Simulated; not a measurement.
Initial-state core-level shifts of the hassium ion Hs3+ when its valence configuration changes from [Rn] 5f14 6d4 7s1. All-electron calculation, scalar-relativistic Kohn-Sham, PBE, spin-polarised, spherical densities, point nucleus; open shells are filled with parallel spins first (spin-orbit coupling, left out, can overturn this in heavy ions). Program: a radial shooting solver on a logarithmic mesh with Libxc functionals. Shifts are changes of the shell-averaged eigenvalues in eV (positive: less bound).

| valence | 1s | 4s | 4f | 5s |
|---|---|---|---|---|
| 5f13.5 6d4 7s1 7p0.5 | -6.145 | -6.595 | -6.603 | -6.340 |
| 5f14 6d4 7p1 | -2.032 | -2.008 | -2.007 | -2.004 |
| 5f14 6d3 7s1 7p1 | -4.384 | -4.417 | -4.412 | -4.385 |
| 5f13.5 6d4 7s1.5 | -5.197 | -5.653 | -5.661 | -5.398 |
| 5f13 6d5 7s1 | -7.892 | -8.768 | -8.788 | -8.270 |
| 5f14 6d3 7s2 | -2.469 | -2.516 | -2.513 | -2.486 |
| 5f13.5 6d5 7p0.5 | -3.770 | -4.162 | -4.173 | -3.935 |
| 5f12 6d4 7s1 7p2 | -25.068 | -26.919 | -26.943 | -25.734 |
| 5f14 6d4 7s0.5 7p0.5 | -1.021 | -1.009 | -1.009 | -1.007 |

Time and hardware: 10 timed runs behind this took 0.53 to 0.57 s of wall time each (median 0.54 s), on one thread (processor not recorded).
